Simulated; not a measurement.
C2H5AlN, SMILES `C=[CH][Al-][NH2]` (lower singlet) (charge -1, multiplicity 1). This singlet lies 1.24 eV below the relaxed triplet at the level frozen-core SC-NEVPT2@CASSCF(2e,2o)/aug-cc-pVTZ.

Z-matrix (Å, degrees):
```
C
C 1 1.3370
H 2 1.0925 1 120.64
H 2 1.0939 3 115.00 1 180.00
H 1 1.1024 2 114.60 3 179.98
Al 1 2.0506 5 120.97 2 180.00
N 6 1.8463 1 96.48 5 0.13
H 7 1.0089 6 124.13 1 179.93
H 7 1.0136 8 109.71 6 179.97
```
Charge -1, spin multiplicity 1.

The restricted HF start is unstable towards unrestricted orbitals.

**Question.** Give the natural occupations of the active orbitals, the CASSCF energy and the corrected energy for the program with frozen-core SC-NEVPT2@CASSCF(2e,2o)/aug-cc-pVTZ // PBE0-D3(BJ)/def2-TZVPD.

**Answer.** 
```yaml
natural_occupations: 1.92, 0.08
CASSCF energy: -375.0852 Ha
corrected_energy: -375.7044 Ha
```
